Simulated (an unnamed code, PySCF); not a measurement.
Species: C₃H₉BO, net charge 0, singlet state. SMILES: CB(C)OC
Geometry from a B3LYP-D3(BJ)/def2-TZVP (unnamed code) optimisation:
```xyz
14

B     -0.4653     0.1366    -0.0361
C     -1.5713     1.2266    -0.2775
C     -0.8174    -1.3736     0.2646
O      0.8287     0.5603    -0.0990
C      1.9354    -0.3093     0.0975
H     -2.2102     0.9419    -1.1206
H     -1.1636     2.2191    -0.4719
H     -2.2408     1.2891     0.5874
H     -0.4065    -1.6934     1.2283
H     -0.3758    -2.0413    -0.4832
H     -1.8912    -1.5613     0.2835
H      2.8425     0.2838    -0.0068
H      1.9157    -0.7560     1.0943
H      1.9469    -1.1097    -0.6458
```

Property: atomisation energy (electronic, to ground-state atoms), in kcal/mol. Correlated levels leave the core frozen unless marked. Open shells are spin-unrestricted. Spin-orbit coupling is left out. Non-relativistic. The coupled-cluster limit lacks core correlation, which all-electron functionals hold. CBS(X,Y): correlation extrapolated as X^-3; Hartree-Fock from the larger set. The bracket is a focal-point correction in the basis named.

```json
[
 {"level": "HF/def2-TZVPD", "program": "PySCF", "atomisation energy (kcal/mol)": "1010.2", "rough core time": "-"},
 {"level": "PBE/def2-TZVPD", "program": "unnamed code", "atomisation energy (kcal/mol)": "1345.9", "rough core time": "under 20 s"},
 {"level": "PBE0/def2-SVP", "program": "unnamed code", "atomisation energy (kcal/mol)": "1342.9", "rough core time": "under 20 s"},
 {"level": "PBE0-D4/def2-TZVPD", "program": "unnamed code + dftd4", "atomisation energy (kcal/mol)": "1334.3", "rough core time": "under 20 s"},
 {"level": "PBE0/def2-TZVP", "program": "unnamed code", "atomisation energy (kcal/mol)": "1329.8", "rough core time": "under 20 s"},
 {"level": "CAM-B3LYP/def2-TZVPD", "program": "unnamed code", "atomisation energy (kcal/mol)": "1333.2", "rough core time": "under 20 s"},
 {"level": "SCS-MP2/6-31G*", "program": "unnamed code", "atomisation energy (kcal/mol)": "1226.0", "rough core time": "-"},
 {"level": "CCSD/cc-pVTZ", "program": "unnamed code", "atomisation energy (kcal/mol)": "1285.0", "rough core time": "-"},
 {"level": "CCSD(T)/STO-3G", "program": "unnamed code", "atomisation energy (kcal/mol)": "1389.9", "rough core time": "under 20 s"},
 {"level": "RI-MP2/CBS(cc-pVTZ,cc-pVQZ)+[CCSD(T)-MP2]/cc-pVTZ", "program": "unnamed code", "atomisation energy (kcal/mol)": "1328.7", "rough core time": "3 min"}
]
```

Core times are rough, on shared machines, summed over the molecules involved; a dash marks a level read off another run, or run on other hardware, by another program or under a memory cap.
